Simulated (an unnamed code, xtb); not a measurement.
**CHGeO2+: which of two isomers lies lower**

We compare I, `O=C[O+]=[Ge]`, a singlet, with II, `[CH+]1[O][Ge][O]1`, a singlet. Both are isolated ions in the gas phase, relaxed with PBE-D3(BJ)/def2-SVP; the shapes shown needn't be the lowest conformers.

I (Å):

```xyz
5

C    -2.1464    1.8852    0.3947
Ge    0.8057    1.0334    1.0681
O    -2.1921    2.3153   -0.7003
O    -0.8666    1.4138    0.9526
H    -2.9288    1.7433    1.1725
```

II (Å):

```xyz
5

C    -1.9114    1.8439    0.8113
Ge    0.0674    1.1374   -0.2694
O    -1.7891    1.8795   -0.4701
O    -0.8983    1.4028    1.4726
H    -2.8433    2.1768    1.3204
```

Quicker runs give these differences E(II) − E(I): GFN2-xTB −8.6 kcal/mol; HF/STO-3G −2.1 kcal/mol (at GFN2-xTB geometries); r2SCAN-D4/def2-SVP −10.1 kcal/mol (at GFN2-xTB geometries).

Question: Estimate E(II) − E(I) at the level CCSD(T)/def2-TZVPP.

Answer: Calculated at CCSD(T)/def2-TZVPP: E(II) − E(I) = −11.9 kcal/mol, so structure II lies lower.

How the difference moves with the method:

| level | geometry | E(II) − E(I) (kcal/mol) | departure from the last row (kcal/mol) | job, with rough time for the two |
| --- | --- | --- | --- | --- |
| GFN2-xTB | GFN2-xTB | −8.6 | +3.3 | optimisation |
| HF/STO-3G | GFN2-xTB | −2.1 | +9.8 | single point, 0.34 s |
| r2SCAN-D4/def2-SVP | GFN2-xTB | −10.1 | +1.8 | single point, 3.2 s |
| PBE-D3(BJ)/def2-SVP | PBE-D3(BJ)/def2-SVP | −8.7 | +3.2 | optimisation, 20 s |
| HF/def2-TZVPP | PBE-D3(BJ)/def2-SVP | −12.7 | −0.8 | part of the CCSD(T) run |
| MP2/def2-TZVPP | PBE-D3(BJ)/def2-SVP | −11.4 | +0.5 | part of the CCSD(T) run |
| CCSD(T)/def2-TZVPP | PBE-D3(BJ)/def2-SVP | −11.9 |  | single point, 2 min |

As drawn, II has 1 C–O, 2 Ge–O in place of 1 C=O, 1 Ge=O. Structure I has no ring, II a 4-membered ring.

None of the levels shown reverses the order. The largest departure from CCSD(T)/def2-TZVPP is that of HF/STO-3G, 9.8 kcal/mol.

With harmonic frequencies from PBE-D3(BJ)/def2-SVP (ideal gas, rigid rotor, one conformer each, 298.15 K, 1 atm): on the last row, ΔE + ΔZPE = −11.2, ΔH = −11.5, ΔG = −10.0 kcal/mol.

The T1 diagnostic of structure I is large, so the coupled-cluster value is less sure. The correlated steps freeze 12 core orbitals; the filled d shell of Ge is correlated, in a basis made for valence electrons. Run with the unnamed code, xtb 6.7.1; the last row on 1 thread of Arm Neoverse V2 on a shared host.

Wall time of the runs with 5 atoms in the input: unnamed code (10 runs), 0.16 to 62 s each. They ran on one thread of Arm Neoverse V2. The machines were shared, so the times are rough. The unnamed code was a development build.
